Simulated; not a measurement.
The numbers below are computed, except where a source is named.
Pa XII, 80 electrons, occupied as [Hg].

Level of theory: scalar-relativistic Kohn-Sham, PBE, spin-polarised, spherical densities, finite nucleus; Fermi nuclear charge, rms radius 5.6995 fm (a radial shooting solver on a logarithmic mesh with Libxc functionals).

Energy parts (hartree):
total: -27162.2090
kinetic: 31766.9334
electron-nucleus: -68131.7571
Hartree: 9659.6098
exchange-correlation: -456.9951

Orbitals (lengths in bohr, moments of r in powers of bohr; <r^-3> diverges for s and p1/2):
orbital  occ.  eigenvalue (hartree)      <r^2>  <r^-3>   <1/r>
1s          2             -4154.478  0.0002701       -   120.2
2s          2             -778.4005   0.004041       -   28.33
2p          6             -650.5129   0.003591   45340   23.82
3s          2             -200.1634    0.02587       -   10.46
3p          6             -164.5361    0.02762   10950   9.182
3d         10             -132.9930    0.02298    1229   8.530
4s          2             -54.94734     0.1198       -   4.560
4p          6             -43.29023     0.1394    2864   4.025
4d         10             -31.34545     0.1523   292.4   3.637
4f         14             -18.62511     0.1531   64.97   3.292
5s          2             -16.50739     0.5144       -   2.055
5p          6             -12.89208     0.6467   679.7   1.784
5d         10              -8.99255     0.8708   58.30   1.501
6s          2              -6.72086      2.025       -  0.9883

The highest occupied level is 6s at -182.88 eV. Summed over all electrons, <r^2> = 22.89 bohr^2, which gives a Langevin (diamagnetic) susceptibility term of -18.1 x 10^-6 cm^3/mol. The electron density at the nucleus is 6.299e+06 e/bohr^3 (large components only). The density falls to 0.001 e/bohr^3 at r = 2.48 bohr.

Cost: the run behind this took 0.31 s of wall time on one thread (processor not recorded).
